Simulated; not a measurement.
A set of 12 reactions (ligand exchange), with CCSD(T)/CBS values in kJ/mol:

```tsv
reaction	ΔE
`O[Si]([SiH3])([SiH3])Cl` + H–F → `O[Si](F)([SiH3])Cl` + SiH₄	-154.6
`[AlH2][C@H]1[SiH2][Si@@H]1S` + `O[Si](O)(O)O` → `O[Si](O)(O)[O][AlH2]` + `S[SiH]1C[SiH2]1`	-116.5
`FB(F)B(F)F` + CH₃SH → `CSB(F)F` + `FBF`	-97.3
`BN([SiH2]C)[SiH](C)C` + `Cl[SiH2][NH][GeH3]` → `C[SiH](C)[N]([GeH3])[SiH2]Cl` + `BN[SiH2]C`	-17.4
`[SiH3]CC1C[SiH2]1` + `[NH2][GeH3]` → `[SiH3][NH][GeH3]` + `CC1C[SiH2]1`	-62.8
`[BH2][Al]([CH2]F)[O]C` + `[CH3][AlH][OH]` → `B[O][AlH][CH3]` + `C[O][AlH][CH2]F`	-172.0
`[OH][Mg][O][SiH3]` + `NN` → `NN[SiH3]` + `[OH][Mg][OH]`	85.3
`[SiH3][O][Sn][O][SiH3]` + `CO[SiH](O)Cl` → `CO[SiH](Cl)O[SiH3]` + `[OH][Sn][O][SiH3]`	0.6
`[OH][Al]([OH])[CH]1B[SiH2]1` + NH₃ → `[NH2][Al]([OH])[OH]` + `B1C[SiH2]1`	-13.8
`[AlH2][SiH2]P` + `C=C=C=N` → `C=C=C=[N][AlH2]` + `[SiH3]P`	-109.7
`[CH3][In]([F])[O][Si](O)(O)O` + CH₃OH → `C[O][In]([CH3])[F]` + `O[Si](O)(O)O`	53.2
`C=C(F)BS` + HCl → `SBCl` + `C=CF`	-57.1
```

Isolated molecules relaxed with PBE0-D4/def2-TZVP; ΔE leaves out vibrations. CCSD(T)/CBS adds triple-zeta CCSD(T) − MP2 to the extrapolated MP2 energy (def2 sets, frozen cores). This one scheme is used for every species. Functionals use def2-TZVPP. B3LYP here is the variant with VWN-RPA as its local correlation; programs differ in this. def2 core potentials past Kr. For Ge, In, Mg, Sn outer-core shells are correlated without core-valence functions, which leaves a few kJ/mol of doubt a bond. Scalar relativity is left out up to krypton. Each species was taken in one conformer, which may not be the lowest. Close contacts that the SMILES don't draw, and that count in the energies: O···In 2.38 Å in `[CH3][In]([F])[O][Si](O)(O)O`.

(1) Give the mean, mean absolute and largest difference (level minus CCSD(T)/CBS, kJ/mol) for: B3LYP-D4, ωB97X-V, ωB97M-V, B2PLYP, PBE, r2SCAN, B3LYP, HF/def2-TZVPP, CCSD(T)/def2-TZVPP, MP2/def2-QZVPP, SCS-MP2/def2-QZVPP, HF/CBS(def2), MP2/CBS(def2), CCSD/CBS(def2). (An estimate is asked.)

The largest T1 diagnostic in the set is 0.016, for `[OH][Sn][O][SiH3]` (customary mark 0.02).

CCSD(T)/CBS is a level of theory with its own doubt, and the functionals carry their triple-zeta basis error, so these figures describe this set and don't rank the functionals.

## Answers

(1) Computed: 
```
             level   mean  mean absolute  largest
          B3LYP-D4   -4.5            4.9    -13.7
           ωB97X-V   -1.6            2.4     -5.8
           ωB97M-V   -2.6            3.0    -10.1
            B2PLYP   -6.3            6.7    -14.1
               PBE    1.6            7.1    -17.8
            r2SCAN   -2.4            3.5     -6.2
             B3LYP   -7.2            8.6    -21.5
     HF/def2-TZVPP  -11.6           14.9    -36.4
CCSD(T)/def2-TZVPP   -0.6            1.2     -3.5
    MP2/def2-QZVPP   -3.6            3.9    -16.3
SCS-MP2/def2-QZVPP   -4.8            5.2    -14.8
      HF/CBS(def2)  -12.1           16.0    -39.1
     MP2/CBS(def2)   -3.1            3.8    -15.8
    CCSD/CBS(def2)   -1.4            2.1     -5.0
```

Wall-clock times of runs on species here (2 to 21 atoms): PBE0-D4/def2-TZVPP single point (47 runs), 0.15 to 20 s each on 2 to 4 threads, plus one NVIDIA H100 GPU for 5 of the runs; B97M-V/def2-TZVPP single point (42 runs), 0.45 to 26 s each on 2 to 4 threads, plus one NVIDIA H100 GPU for 4 of the runs; wB97M-V/def2-TZVPP single point (47 runs), 0.55 to 68 s each on 2 to 4 threads, plus one NVIDIA H100 GPU for 5 of the runs; MP2/def2-QZVPP single point (34 runs), 3.5 to 64 s each on 2 to 4 threads, plus one NVIDIA H100 GPU for 7 of the runs; CCSD(T)/def2-TZVPP single point (47 runs), 0.25 s to 22 min each on 2 to 4 threads, plus one NVIDIA H100 GPU for 11 of the runs; PBE0-D4/def2-TZVP vibrational analysis (40 runs), 1.2 s to 6 min each on 2 to 4 threads, plus one NVIDIA H100 GPU for 4 of the runs. They ran on various AMD EPYC, Arm Neoverse and Intel Xeon processors (where recorded). Some hosts and some GPUs were shared, so the times are rough. The program was a development build.
